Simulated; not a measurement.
Results of a calculation; reference values are marked as such.
S2+, configuration [Ne] 3s2 3p1.5 4p0.5 (fractional occupations, a model configuration).

Code: a radial shooting solver on a logarithmic mesh with Libxc functionals. Model: scalar-relativistic Kohn-Sham, SCAN, spin-polarised, spherical densities, finite nucleus; open shells are filled with parallel spins first; meta-GGA in the generalised Kohn-Sham scheme; Fermi nuclear charge, rms radius 3.2611 fm.

Energy parts (eV):
| part | energy |
|---|---|
| total | -10820.565 |
| kinetic | 10863.956 |
| electron-nucleus | -25408.398 |
| Hartree | 4400.166 |
| exchange-correlation | -676.289 |

Orbitals (lengths in bohr, moments of r in powers of bohr; <r^-3> diverges for s and p1/2):
orbital,occ.,eigenvalue (eV),<r^4>,<r^-3>
1s up,1,-2450.559,0.0004141,-
1s down,1,-2450.134,0.0004138,-
2s up,1,-246.7408,0.1322,-
2s down,1,-246.4805,0.1314,-
2p up,3,-189.6533,0.1269,81.99
2p down,3,-189.1578,0.1257,81.83
3s up,1,-44.3099,11.87,-
3s down,1,-41.2359,12.42,-
3p up,1.5,-31.9479,19.08,7.860
4p up,0.5,-10.4770,765.7,1.252

The highest occupied level is 4p up at -10.477 eV. The spin density at the nucleus is 0.0329 e/bohr^3 (1s -0.3083, 2s 0.2698, 3s 0.0714). The electron density at the nucleus is 2955 e/bohr^3 (large components only).

Empty levels of this run are not shown, since the potential may be unsettled where no density lies.

Cost: the run behind this needed 1 s of wall time on one thread (processor not recorded).
